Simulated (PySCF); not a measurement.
Species: `C=C=CBr`. The columns A, B, C and D hold Mulliken, IAO, Hirshfeld and ESP-fitted charges (e) of one PBE0/pcSseg-1 density (PySCF), in a shuffled order. Coordinates in Å (PBE0-D3(BJ)/def2-SVP); the density's dipole moment is (-1.18, -1.05, -0.36) D.

| atom | x | y | z | A | B | C | D |
| --- | --- | --- | --- | --- | --- | --- | --- |
| C1 | -1.366 | -0.189 | -0.022 | -0.143 | -0.578 | -0.088 | -0.322 |
| C2 | -0.062 | -0.097 | -0.035 | +0.009 | +0.281 | -0.011 | +0.023 |
| C3 | 1.239 | -0.002 | -0.047 | -0.289 | -0.446 | -0.071 | -0.269 |
| Br4 | 2.154 | 1.552 | 0.522 | -0.083 | -0.003 | -0.026 | +0.028 |
| H5 | -1.965 | 0.109 | -0.890 | +0.164 | +0.245 | +0.066 | +0.177 |
| H6 | -1.899 | -0.569 | 0.857 | +0.164 | +0.245 | +0.066 | +0.177 |
| H7 | 1.900 | -0.804 | -0.383 | +0.179 | +0.257 | +0.064 | +0.187 |

**Question.** Which column most likely holds the ESP-fitted charges?

**Answer.** B. Σ q r misses the density's dipole by 0.11 D (B), 0.60 D (D), 0.71 D (C), 1.95 D (A). Charges fitted to the outside potential are the only set here that is tied to the molecule's multipoles.

**Question.** And the Hirshfeld charges?

**Answer.** C. The mean sizes are 0.056 e (C), 0.147 e (A), 0.169 e (D), 0.293 e (B), and Hirshfeld charges are commonly the smallest of these schemes.

As computed, A = Mulliken, B = ESP-fitted, C = Hirshfeld, D = IAO. Hydrogens on carbon: Mulliken +0.16 to +0.18, ESP-fitted +0.24 to +0.26, Hirshfeld +0.06 to +0.07, IAO +0.18 to +0.19 e.

The Hirshfeld scheme divides the density at each point in proportion to the densities of the neutral, spherically averaged free atoms. The IAO scheme projects the occupied orbitals on a minimal set of polarised atomic orbitals and counts the electrons in each atom's part of it.

Geometry: PBE0-D3(BJ)/def2-SVP; no solvent, vibrations or thermal averaging. The calculation is non-relativistic, for bromine too.

Timing: the PBE0/pcSseg-1 NMR shielding run behind this (7 atoms in its input) took 8 s of wall time on one thread of Intel Xeon at 2.3 GHz, with a peak memory of 0.66 GiB. The host was shared with other jobs.
